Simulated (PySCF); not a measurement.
Delta-SCF ions had no search for a lower state. Excitations are Tamm–Dancoff values on a coarser integration grid. The basis has no diffuse functions, so Rydberg states are missing or too high.

Cartesian coordinates (Å):
SMILES: [Si](C)(=C)C
```xyz
12

C     -0.5318     1.8788    -0.1025
Si    -0.0715     0.2459    -0.0147
C      1.6956    -0.2962     0.2097
C     -1.2907    -1.1563    -0.1346
H      0.1864     2.6878    -0.0315
H     -1.5640     2.1832    -0.2334
H      2.0236    -0.9205    -0.6256
H      2.3531     0.5723     0.2714
H      1.8125    -0.8849     1.1234
H     -2.3021    -0.7685    -0.2649
H     -1.0575    -1.8076    -0.9810
H     -1.2695    -1.7727     0.7680
```
Charge 0, spin multiplicity 1.

Predict the T1 excitation (TDA), S1 oscillator strength, S1 excitation (TDA), HOMO–LUMO gap and vertical ionisation energy (Delta-SCF) from PBE0-D3(BJ)/def2-TZVP run with PySCF.


```json
{
 "T1 excitation (TDA)": "3.06 eV",
 "S1 oscillator strength": "0.043",
 "S1 excitation (TDA)": "5.46 eV",
 "HOMO–LUMO gap": "5.81 eV",
 "vertical ionisation energy (Delta-SCF)": "7.83 eV"
}
```
